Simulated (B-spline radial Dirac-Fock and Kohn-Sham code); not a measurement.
**No²⁺: non-radiative channels of the 4d5/2 vacancy**

System: nobelium as No²⁺, configuration [Rn] 5f14, inside a Watson sphere of charge -2 and radius 2.2 Å (a model of the Madelung potential; inside it an electron's potential energy is raised by 13.1 eV).

Calculated with a radial B-spline solver, using independent-particle radiative and Coulomb Auger rates from relativistic LDA hole-state orbitals, with Dirac-Fock energies. Kinetic energies are configuration averages from the vacuum level; the two-hole energies are estimated from single-hole states.

```
transition  kinetic energy (eV)  width (meV)  share (%)
   N5-N7O2                11.17          977       13.9
   N5-N6O3                102.1          109        1.6
   N5-N7O3                122.5          857       12.2
   N5-N6O5                249.9          765       10.9
   N5-N7O4                253.3          876       12.5
   N5-N7O5                270.3         1500       21.4
   N5-N7P1                358.3          178        2.5
   N5-N7P2                387.7          156        2.2
   N5-O1O5                403.3         96.6        1.4
   N5-N7P3                406.6          112        1.6
   N5-N7O7                420.8          149        2.1
   N5-O3O5                601.9          119        1.7
   N5-O4O5                730.2          123        1.8
   N5-O5O5                746.9          135        1.9
   N5-O5O6                893.0          106        1.5
   N5-O5O7                896.5          125        1.8
```

Coster-Kronig rates are the weakest part of this model and often come out 1.5 to 2.5 times too large. The listed channels hold 91 % of the non-radiative rate. Summed by principal shells, of 7.01 eV in all: NNO 77.2 %, NOO 14.9 %, NNP 6.9 %, NOP 0.9 %.
